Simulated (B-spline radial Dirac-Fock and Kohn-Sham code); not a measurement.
# Electron momentum distribution of Es⁷⁶⁺: Compton profiles

System: Es⁷⁶⁺, configuration [Ar] 3d5.

Calculated with an atomic code on a B-spline grid, using the impulse approximation on relativistic Hartree-Fock (Dirac-Fock) wave functions, averaged over the configuration. pz is in atomic units of momentum; subshell profiles are per electron, for a selection of subshells; open shells are spread over both j values by their weights.

```
 pz   J total   J 2s1/2   J 2p1/2   J 3d3/2   J 3d5/2
  0    0.5290    0.0236    0.0112    0.0207    0.0214
  1    0.5277    0.0236    0.0112    0.0207    0.0214
1.2    0.5271    0.0236    0.0112    0.0207    0.0214
1.4    0.5264    0.0235    0.0112    0.0207    0.0214
1.6    0.5256    0.0235    0.0112    0.0207    0.0214
1.8    0.5247    0.0235    0.0112    0.0207    0.0214
  2    0.5237    0.0234    0.0112    0.0207    0.0214
2.5    0.5208    0.0233    0.0112    0.0207    0.0214
  3    0.5172    0.0231    0.0112    0.0207    0.0214
  4    0.5079    0.0228    0.0112    0.0207    0.0214
  5    0.4961    0.0223    0.0112    0.0207    0.0214
  7    0.4648    0.0211    0.0112    0.0206    0.0213
 10    0.4034    0.0187    0.0111    0.0201    0.0207
 15    0.2906    0.0141    0.0108    0.0174    0.0176
 20    0.2008   0.00962    0.0101    0.0127    0.0125
 30    0.1034   0.00355   0.00791   0.00473   0.00432
 40   0.05820   0.00119   0.00546   0.00145   0.00122
 60   0.02178  0.000559   0.00217  0.000148  0.000107
100  0.005637  0.000385  0.000364  4.36e-06  2.34e-06
```

J(0) = 0.5290. The 3p3/2 subshell gives the largest part, 24 %.

Mean momentum ⟨p⟩ by subshell (a.u.): 1s1/2 129, 2s1/2 46.1, 2p1/2 59.3, 2p3/2 45.4, 3s1/2 23.6, 3p1/2 27.9, 3p3/2 23.9, 3d3/2 28.4, 3d5/2 27.3.
